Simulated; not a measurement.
`C[SiH2]NCF` + `BO[SiH3]` → `C[SiH2]BO[SiH3]` + `NCF`  (formal exchange of groups at the Si–N bond)

Isolated molecules relaxed with PBE0-D4/def2-TZVP; ΔE leaves out vibrations. CCSD(T)/CBS adds triple-zeta CCSD(T) − MP2 to the extrapolated MP2 energy (def2 sets, frozen cores). DFT in def2-TZVPP. B3LYP here is the variant with VWN-RPA as its local correlation; programs differ in this. One conformer a species, not always the lowest.

```
             level  ΔE (kJ/mol)  difference from CCSD(T)/CBS
            PBE-D4         54.8                        -17.7
         r2SCAN-D4         67.7                         -4.8
           PBE0-D4         60.8                        -11.7
          B3LYP-D4         71.0                         -1.5
           ωB97X-V         70.5                         -2.0
           ωB97M-V         75.2                          2.7
            B2PLYP         73.3                          0.8
               PBE         52.7                        -19.8
            r2SCAN         67.3                         -5.2
              PBE0         59.1                        -13.4
             B3LYP         67.7                         -4.8
     HF/def2-TZVPP         82.3                          9.8
    MP2/def2-TZVPP         80.5                          8.0
SCS-MP2/def2-TZVPP         80.3                          7.8
   CCSD/def2-TZVPP         72.9                          0.4
CCSD(T)/def2-TZVPP         71.6                         -0.9
     HF/def2-QZVPP         83.5                         11.0
    MP2/def2-QZVPP         81.5                          9.0
SCS-MP2/def2-QZVPP         81.1                          8.6
      HF/CBS(def2)         83.7                         11.2
     MP2/CBS(def2)         81.4                          8.9
    CCSD/CBS(def2)         73.9                          1.4
       CCSD(T)/CBS         72.5                            0
```

Largest T1 diagnostic among the species: 0.013.

From PBE to PBE0 (25 % exact exchange), in def2-TZVPP and without D4, ΔE moves by +6.4 kJ/mol. The D4 term adds +3.3 kJ/mol with B3LYP and +1.7 kJ/mol with PBE0; it sums over pairs of atoms, weighted by their polarisabilities, and B3LYP, whose exchange is more repulsive, gets the larger term.

CCSD(T)/CBS has its own doubt, a few kJ/mol and more with outer-core shells, so smaller differences from it don't rank the levels.

Wall times of runs on species here (7 to 14 atoms): PBE-D4/def2-TZVPP single point (4 runs), 0.95 to 3.1 s each; B3LYP-D4/def2-TZVPP single point (4 runs), 1.2 to 6 s each; wB97X-V/def2-TZVPP single point (4 runs), 2.8 to 9.5 s each; wB97M-V/def2-TZVPP single point (4 runs), 3.7 to 14 s each; PBE0-D4/def2-TZVP relaxation (4 runs), 8 to 48 s each; CCSD(T)/def2-TZVPP single point (4 runs), 11 s to 4.9 min each. They ran on 2 to 4 threads of various AMD EPYC and Arm Neoverse processors. The hosts were shared, and the program was a development build.
